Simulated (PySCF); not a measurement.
The numbers below are computed, except where a source is named.
**Si2GeH6O2F**

The system: Si2GeH6O2F, a small molecule (built as: Ge site whose three back bonds go to OSiH3, OSiH3, F); neutral, doublet. The structure, one conformer, was relaxed in the gas phase by PBE0-D3(BJ)/def2-SVP. No frequency run checks that it is a minimum.

SMILES: [F][Ge]([O][SiH3])[O][SiH3]

Coordinates in Å:
```
Ge1     0.081   -0.121   -0.718
O2     -1.421    0.151    0.154
Si3    -3.066    0.109   -0.135
O4      1.341   -0.109    0.507
Si5     2.992   -0.355    0.608
F6      0.338    1.285   -1.716
H7     -3.727    0.896    0.942
H8     -3.556   -1.301   -0.104
H9     -3.383    0.701   -1.469
H10     3.440    0.183    1.921
H11     3.700    0.348   -0.503
H12     3.299   -1.814    0.529
```

EPR values by unrestricted B3LYP, IGLO-III on F O Si, def2-TZVP-core on Ge, pcH-1 on H (-core: s and p functions uncontracted, three tight s functions added).

Predict g and the largest hyperfine couplings. Where does the spin sit?

g = 1.9942, 1.9978, 2.0025. The spin sits on Ge1 (71 %, bonded to 1 F + 2 O) by Mulliken populations.
```tsv
atom	isotope	isotropic (MHz)	dipolar, principal values (MHz)
F6	19F	287.2	-178.6, -176.3, 354.9
Ge1	73Ge	-526.5	-40.0, 19.8, 20.2
O4	17O	-53.3	-45.3, 22.5, 22.9
O2	17O	-52.0	-45.9, 22.8, 23.2
H7	1H	12.4	-1.4, -0.7, 2.1
H10	1H	12.2	-1.4, -0.7, 2.1
```

How do the isotropic couplings move with BHandHLYP?

F6 287.2 to 323.8 MHz, Ge1 -526.5 to -555.2 MHz, O4 -53.3 to -58.2 MHz, O2 -52.0 to -56.9 MHz.

Hyperfine couplings lack scalar relativity, which matters from Cu on.

Timing: of two timed runs behind this (inputs of 12 atoms), the shorter took 2.8 min of wall time and the longer 4 min, on one thread of Intel Xeon Platinum 8488C. The hosts were shared with other jobs, which can slow a run.
